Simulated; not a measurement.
Polarisabilities and homonuclear dispersion coefficients (atomic units). Level of theory: scalar-relativistic Kohn-Sham, LDA (Slater exchange, Perdew-Wang correlation), spin-polarised, spherical densities, finite nucleus; open shells are filled with parallel spins first (spin-orbit coupling, left out, can overturn this in heavy ions); Fermi nuclear charge, rms radius of each element as measured or else 0.836 A^(1/3) + 0.57 fm (a radial shooting solver on a logarithmic mesh with Libxc functionals). Response by self-consistent Sternheimer equations with the Hartree and adiabatic LDA kernel, the relativistic mass of each level held fixed and spin-orbit coupling left out. For heavy and open-shell atoms this level of theory can miss by tens of per cent. "Uncoupled" leaves out the induced potential. Quadrupole and octupole values are given only where no p, d or f shell is open.

[
 {"species": "Ra", "configuration": "[Rn] 7s2", "alpha1 (bohr^3)": "218.4", "alpha1, uncoupled": "377.9", "alpha2 (bohr^5)": "6990", "alpha3 (bohr^7)": "188400", "C6": "4159", "C8": "619100", "recommended alpha1": "246 +/- 4"},
 {"species": "Sb+", "configuration": "[Kr] 4d10 5s2 5p2", "alpha1 (bohr^3)": "24.65", "alpha1, uncoupled": "40.20", "alpha2 (bohr^5)": "-", "alpha3 (bohr^7)": "-", "C6": "201.9", "C8": "-", "recommended alpha1": "-"},
 {"species": "Hg+", "configuration": "[Xe] 4f14 5d10 6s1", "alpha1 (bohr^3)": "18.25", "alpha1, uncoupled": "32.94", "alpha2 (bohr^5)": "95.18", "alpha3 (bohr^7)": "905.5", "C6": "138.5", "C8": "3461", "recommended alpha1": "-"},
 {"species": "At2+", "configuration": "[Hg] 6p3", "alpha1 (bohr^3)": "15.86", "alpha1, uncoupled": "25.62", "alpha2 (bohr^5)": "-", "alpha3 (bohr^7)": "-", "C6": "131.3", "C8": "-", "recommended alpha1": "-"},
 {"species": "Cu", "configuration": "[Ar] 3d10 4s1", "alpha1 (bohr^3)": "39.11", "alpha1, uncoupled": "59.55", "alpha2 (bohr^5)": "391.8", "alpha3 (bohr^7)": "5788", "C6": "249.7", "C8": "11490", "recommended alpha1": "46.5 +/- 0.5"},
 {"species": "Tb", "configuration": "[Xe] 4f9 6s2", "alpha1 (bohr^3)": "150.0", "alpha1, uncoupled": "115.9", "alpha2 (bohr^5)": "-", "alpha3 (bohr^7)": "-", "C6": "2260", "C8": "-", "recommended alpha1": "170 +/- 20"},
 {"species": "Al", "configuration": "[Ne] 3s2 3p1", "alpha1 (bohr^3)": "65.84", "alpha1, uncoupled": "95.87", "alpha2 (bohr^5)": "-", "alpha3 (bohr^7)": "-", "C6": "578.9", "C8": "-", "recommended alpha1": "57.8 +/- 1"},
 {"species": "Ge", "configuration": "[Ar] 3d10 4s2 4p2", "alpha1 (bohr^3)": "44.39", "alpha1, uncoupled": "61.85", "alpha2 (bohr^5)": "-", "alpha3 (bohr^7)": "-", "C6": "381.3", "C8": "-", "recommended alpha1": "40 +/- 1"},
 {"species": "Ir", "configuration": "[Xe] 4f14 5d7 6s2", "alpha1 (bohr^3)": "45.32", "alpha1, uncoupled": "93.24", "alpha2 (bohr^5)": "-", "alpha3 (bohr^7)": "-", "C6": "491.2", "C8": "-", "recommended alpha1": "54 +/- 7"}
]

Recommended values: Schwerdtfeger and Nagle, table of static dipole polarisabilities (2023 update), measured or computed.

Timing: 9 timed runs behind this needed 0.43 to 4.8 s of wall time each (median 1.6 s), on one thread (processor not recorded).
